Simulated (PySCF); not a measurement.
Substituent effects on chemical shifts

Parent skeleton `[CH3:1][N:2]1[CH2:3][CH2:4][CH:5]=[C:6]1[F:7]`; one hydrogen on atom 5 is replaced by X. Hydrogens on one atom are averaged.

- NMR shieldings at PBE0/pcSseg-1/GIAO
- GFN2-xTB geometry
- program: PySCF 2.14.0 with density-fitted response routines
- in vacuum, non-relativistic, fast rotation and ring inversion assumed for equivalent nuclei, one computed conformer

δ = σ(ref) − σ, references computed at the same level: 13C (186.93 ppm) and 1H (31.72 ppm) against TMS; NH3 for 15N (267.73 ppm); 19F (170.95 ppm) vs CFCl3.

(1) Order these by the shift of F7, most shielded first.
A. X = NMe2
B. X = C2H5
C. X = SCH3
D. X = CH=NMe

(2) Order these by the shift of H(C1), most shielded first.
A. X = CH=NMe
B. X = NMe2
C. X = SCH3

## Answers

(1) A (-162.4 ppm), C (-146.8 ppm), B (-144.0 ppm), D (-130.3 ppm).

(2) B (2.40 ppm), C (2.52 ppm), A (2.75 ppm).

Unscaled 19F shifts against computed CFCl3 carry errors that often reach 10 to 50 ppm. Experimental scales use liquid or dissolved standards, which lie at an offset from isolated NH3 (liquid NH3: subtract about 20 ppm).

Timing: 4 timed runs behind this (PBE0/pcSseg-1 NMR shielding; inputs of 19 to 23 atoms) took 39 to 54 s of wall time each, on one thread of Arm Neoverse V1 or Arm Neoverse V2. The hosts were shared, so the times are rough.
